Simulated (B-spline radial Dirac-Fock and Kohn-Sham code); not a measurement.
## Dipole and non-dipole photoemission parameters of Lr 6p3/2

System: the Lr atom, configuration [Rn] 5f14 7s2 7p1; threshold 32.44 eV (orbital energy of the model). The computed values come from an atomic code on a B-spline grid: Dirac-Hartree-Slater photoionisation with a Latter tail; cross sections with all multipoles, angular parameters from the dipole term and its interference with E2.

For linearly polarised light dσ/dΩ = σ/(4π) [1 + β P₂(cos θ) + (δ + γ cos²θ) sin θ cos φ], with θ from the polarisation vector and φ the angle between the beam and the projection of the electron momentum on the plane normal to the polarisation.

| hν (eV) | σ (kb) | β | γ | δ |
| --- | --- | --- | --- | --- |
| 78.4 | 689 | 1.537 | 0.291 | -0.018 |
| 83.2 | 581 | 1.412 | 0.314 | -0.021 |
| 108 | 293 | 0.734 | 0.337 | -0.028 |
| 116 | 248 | 0.538 | 0.318 | -0.027 |
| 124 | 214 | 0.363 | 0.291 | -0.025 |
| 203 | 91.4 | -0.367 | 0.005 | 0.016 |
| 269 | ? | ? | ? | ? |
| 275 | 61.4 | -0.319 | -0.074 | 0.040 |
| 300 | 55.2 | -0.264 | -0.075 | 0.045 |
| 400 | 39.0 | -0.019 | -0.020 | 0.053 |
| 410 | 37.9 | 0.004 | -0.013 | 0.053 |
| 595 | 23.9 | 0.366 | 0.137 | 0.047 |
| 800 | 16.3 | 0.633 | 0.258 | 0.035 |
| 937 | 13.1 | 0.763 | 0.309 | 0.027 |
| 1020 | 11.7 | 0.828 | 0.331 | 0.022 |
| 1253.6 | 8.67 | 0.976 | 0.363 | 0.012 |
| 1260 | 8.60 | 0.980 | 0.363 | 0.011 |
| 1486.9 | 6.71 | 1.087 | 0.365 | 0.004 |
| 2000 | 4.21 | 1.254 | 0.317 | -0.006 |
| 2020 | 4.15 | 1.259 | 0.314 | -0.007 |
| 2080 | 3.95 | 1.274 | 0.306 | -0.007 |
| 2380 | 3.16 | 1.339 | 0.262 | -0.010 |
| 2830 | 2.35 | 1.415 | 0.194 | -0.011 |
| 2984.4 | 2.15 | 1.437 | 0.171 | -0.011 |
| 9251.7 | 0.246 | 1.740 | 0.053 | 0.024 |
| 10200 | 0.200 | 1.753 | 0.115 | 0.029 |
| 11400 | 0.157 | 1.766 | 0.206 | 0.033 |
| 12400 | 0.131 | 1.774 | 0.288 | 0.037 |
| 12800 | 0.122 | 1.777 | 0.322 | 0.038 |
| 13200 | 0.114 | 1.780 | 0.358 | 0.039 |

**Question.** Give the values at 269 eV.

**Answer.** σ = 63.1 kb, β = -0.330, γ = -0.072, δ = 0.039.
